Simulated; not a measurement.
The gradient vanishes at this geometry of [BH2]+ (point group D∞h).

```xyz
3

B      0.0000     0.0000    -0.0001
H     -1.1745    -0.0118     0.0346
H      1.1745     0.0117    -0.0345
```
Charge +1, spin multiplicity 1.

### Question
Minimum or saddle, according to CAM-B3LYP/def2-TZVP, unrestricted?

### Answer
Minimum. Vibrational wavenumbers (cm⁻¹): 1003, 1003, 2679, 2967. No other multiplicity that converged ends lower. At this point <S²> = 0.00.
